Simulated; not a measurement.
Coupled-cluster diagnostics for ReO3(vinyl) (C₂H₃O₃Re).

Geometry of the singlet (r2SCAN-D4/def2-SVP):

```xyz
9

Re    0.885   -0.981    0.462
O     0.131   -2.255    1.322
O     1.296   -1.418   -1.141
O     2.211   -0.336    1.331
C    -0.501    0.523    0.317
C    -0.918    1.035   -0.854
H    -0.902    0.913    1.265
H    -0.544    0.675   -1.818
H    -1.659    1.844   -0.883
```

In the def2 sets Re takes a core potential; there is no spin–orbit coupling. Correlated methods freeze 5 core orbitals; core or outer-core shells of Re are correlated, in sets that lack core-valence functions.

Q: Estimate the CCSD(T) correlation energy, the shares of MP2 and (T), T1 and the reference's ⟨S²⟩ for: charge 0, singlet, own geometry in def2-TZVP; and the rough time on 4 threads of Intel Xeon 6975P-C on a shared host.

A: 
```
                          state      basis  correlation (eV)  MP2 share (%)  (T) share (%)     T1  ⟨S²⟩ (pure)  wall time                  remarks
charge 0, singlet, own geometry  def2-TZVP           -43.153          100.7            6.1  0.022  0.00 (0.00)       46 s  restricted SCF unstable
```
Customary marks for T1 are 0.02 (closed shells), 0.045 (open shells) and about 0.05 (3d metals). T1 exceeds 0.02 in 1 of 1 rows and 0.045 in 0; the higher it lies, the less the single-reference result can be trusted.
